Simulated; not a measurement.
Total energies of trans-[FeCl2(acac)2]- (C₁₀H₁₄Cl₂FeO₄⁻) from the program at PBE-D4/def2-TZVP, gas phase (1 Eh = 27.2114 eV = 2625.5 kJ/mol). The reference geometry is relaxed at PBE-D4/def2-SVP.

Cartesian coordinates in Å:
```
Fe 0.009 0.013 0.039
Cl -0.770 -1.201 -1.805
Cl 0.794 1.236 1.868
O -0.730 1.778 -0.766
C -0.034 2.737 -1.217
C -0.794 4.035 -1.453
C 1.352 2.697 -1.510
C 2.171 1.548 -1.366
C 3.640 1.643 -1.749
O 1.797 0.414 -0.937
H -0.172 4.831 -1.904
H -1.669 3.833 -2.105
H -1.195 4.390 -0.481
H 1.819 3.612 -1.901
H 3.920 2.628 -2.171
H 3.880 0.845 -2.481
H 4.254 1.444 -0.846
O 0.741 -1.758 0.839
C 0.036 -2.735 1.236
C 0.789 -4.043 1.426
C -1.356 -2.702 1.503
C -2.166 -1.545 1.390
C -3.644 -1.648 1.735
O -1.778 -0.398 1.014
H 0.161 -4.853 1.844
H 1.190 -4.362 0.441
H 1.663 -3.871 2.087
H -1.834 -3.631 1.846
H -3.933 -2.640 2.134
H -4.234 -1.437 0.818
H -3.905 -0.861 2.471
```

```csv
state,geometry,energy (Eh)
charge -1 sextet,reference,-2873.68710
charge -1 doublet,relaxed at PBE-D4/def2-SVP,-2873.69108
charge -1 quartet,relaxed at PBE-D4/def2-SVP,-2873.67694
```

Single mean-field runs in def2-TZVP are fitted with def2-universal-jkfit.

(1) Which of the charge -1 states is lowest, and how far above it are the others?

(1) The doublet, but by less than the method's error, so the order isn't settled. sextet: -2873.68710 − (-2873.69108) = 0.00398 Eh = 10.4 kJ/mol; quartet: -2873.67694 − (-2873.69108) = 0.01414 Eh = 37.1 kJ/mol.

Timing: 3 timed runs behind this (PBE-D4/def2-TZVP single point; inputs of 31 atoms) took 24 to 38 s of wall time each, on 8 threads of Arm Neoverse V2. Launch command: `dft run in.yaml --threads 8 --pin off --events-out ev --progress --plain --max-ram 19148MiB`. The hosts were shared, so the times are rough. The program was a development build.
